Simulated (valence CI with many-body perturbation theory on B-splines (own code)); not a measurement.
## Level structure of Db LXXIII

Computed by valence CI with perturbative core correlation (CI+MBPT): five valence electrons over a frozen Dirac-Fock core [Ar] 3d10, a basis of 11 s, 11 p, 10 d, 8 f, 5 g, 2 h functions for each j, with the one-electron correlation potential Σ1 (screened to all orders), the two-electron term Σ2, the three-electron term Σ3, Breit, model QED; selected single and double excitations, second order for the rest, scaled by the run's own slope (own B-spline code, finite nucleus).

No measured spectrum was set against this ion. As an estimate, large intervals hold to a few tenths of a per cent, small ones and those within an open d or f shell to about a per cent. Among the levels kept, up to 2200 cm⁻¹ of a level comes from second order outside the variational space, and about a tenth of that is noise between levels of different J, which matters for small intervals.

Levels 181 to 189 of 189, with energies above the lowest level, (4s^2 4p1/2^2 4p3/2) J=3/2. "Leading %" is the weight of the configuration and term that name the level; weights of strongly mixed levels are sums over their largest components and can fall short. In the jj column 3d3/2^4 stands for four electrons in 3d with j = 3/2.

| No. | Configuration | Term | J | E (× 10³ cm⁻¹) | Leading % | Leading jj | Second component | g |
| --- | --- | --- | --- | --- | --- | --- | --- | --- |
| 181 | 4s2.4p.4d.4f | 2H | 11/2 | 14515 | 36 | 4s^2 4p1/2 4d5/2 4f7/2 (96 %) | 18 % 4s2.4p.4d.4f 4H | 1.087 |
| 182 | 4s.4p3.4d | 2P° | 1/2 | 14516 | 35 | 4s 4p1/2 4p3/2^2 4d3/2 (91 %) | 17 % 4s.4p3.4d 2S° | 1.091 |
| 183 | 4s.4p3.4d | 2D° | 3/2 | 14533 | 20 | 4s 4p1/2 4p3/2^2 4d3/2 (71 %) | 10 % 4s.4p3.4d 4D° | 1.042 |
| 184 | 4s.4p2.4d.4f | 4G° | 5/2 | 14591 | 35 | 4s 4p1/2^2 4d3/2 4f5/2 (92 %) | 15 % 4s.4p2.4d.4f 6H° | 0.694 |
| 185 | 4s2.4p.4d.4f | 2D | 3/2 | 14603 | 58 | 4s^2 4p1/2 4d5/2 4f7/2 (98 %) | 7 % 4s2.4p.4d.4f 2P | 0.909 |
| 186 | 4s2.4p.4d.4f | 2P | 1/2 | 14612 | 47 | 4s^2 4p1/2 4d5/2 4f7/2 (97 %) | 16 % 4s2.4p.4d.4f 2S | 1.174 |
| 187 | 4s.4p2.4d.4f | 4G° | 7/2 | 14621 | 22 | 4s 4p1/2^2 4d3/2 4f5/2 (95 %) | 8 % 4s.4p2.4d.4f 2G° | 1.005 |
| 188 | 4s.4p2.4d.4f | 4D° | 3/2 | 14679 | 21 | 4s 4p1/2^2 4d3/2 4f5/2 (96 %) | 14 % 4s.4p2.4d.4f 4P° | 1.301 |
| 189 | 4s.4p2.4d.4f | 4D° | 1/2 | 14689 | 40 | 4s 4p1/2^2 4d3/2 4f5/2 (95 %) | 10 % 4s.4p2.4d.4f 2P° | 0.499 |

Cost: the calculation behind this took 5.2 min (wall time) on one thread of Intel Xeon Platinum 8488C (Sapphire Rapids). The host was shared with other jobs.
